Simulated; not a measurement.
`N#C[SiH2]Cl` + `[NH2][AlH2]` → `[AlH2][NH][SiH2]Cl` + `C#N` at 600 K and 1 bar (ligand exchange at the Si–C bond).

Isolated molecules relaxed with PBE0-D4/def2-TZVP; ΔE leaves out vibrations. CCSD(T)/CBS is the MP2 limit (def2-TZVPP, def2-QZVPP) plus CCSD(T) − MP2 in def2-TZVPP, frozen cores. This one scheme is used for every species. Each species was taken in one conformer, which may not be the lowest.

| species | CCSD(T)/CBS energy (Eh) | H − E (kJ/mol) | S (J/(mol·K)) |
| --- | --- | --- | --- |
| `N#C[SiH2]Cl` | -842.84721 | 114.3 | 369.0 |
| `[NH2][AlH2]` | -299.14566 | 138.4 | 304.9 |
| `[AlH2][NH][SiH2]Cl` | -1048.68684 | 188.4 | 435.9 |
| `C#N` | -93.32098 | 64.3 | 228.4 |

H − E and S are ideal-gas, rigid-rotor, harmonic terms from PBE0-D4/def2-TZVP, for one conformer and one mirror image of each species. 1 Eh = 2625.50 kJ/mol, R = 8.31446 J/(mol·K).

Q: By hand: ΔE, ΔH, ΔS and ΔG.

A: ΔE = (-1048.68684) + (-93.32098) − (-842.84721) − (-299.14566) = -0.01495 Eh = -39.3 kJ/mol. Δ(H − E) = 188.4 + 64.3 − 114.3 − 138.4 = 0.0, so ΔH = -39.3 kJ/mol. ΔS = 435.9 + 228.4 − 369.0 − 304.9 = -9.6 J/(mol·K). ΔG = -39.3 − 600 × (-9.6)/1000 = -33.5 kJ/mol.

Q: By hand: the equilibrium constant, and the temperature at which ΔG would vanish if ΔH and ΔS stayed fixed.

A: log₁₀ K = −ΔG/(RT ln 10) = 2.9. ΔG = 0 at ΔH/ΔS = 4094 K, far beyond where these terms or the molecules hold.

The number of gas molecules stays the same, so ΔS is small and ΔH decides. A doubt of 5 kJ/mol in ΔE shifts log₁₀ K by 0.4 here. Other conformers and mirror images would add mixing entropy, several J/(mol·K) or more a flexible species. Modes under 60 cm⁻¹, often nearly free rotors, make the harmonic entropy too high. These are equilibria of isolated gas molecules and say nothing of rates. Largest T1 diagnostic: 0.014 (customary marks: 0.02 for closed shells, 0.045 for open ones).

Wall-clock times of runs on species here (3 to 9 atoms): PBE0-D4/def2-TZVPP single point (4 runs), 0.3 to 4.1 s each; PBE0-D4/def2-TZVP relaxation (4 runs), 1.3 to 37 s each; CCSD(T)/def2-TZVPP single point (4 runs), 0.6 to 82 s each; MP2/def2-QZVPP single point (2 runs), 11 to 21 s each; CCSD(T)/def2-QZVPP single point (2 runs), 3.6 to 77 s each; PBE0-D4/def2-TZVP vibrational analysis (4 runs), 3.6 s to 2.3 min each. They ran on 2 threads of Arm Neoverse V2 (where recorded). Some hosts were shared, and the program was a development build.
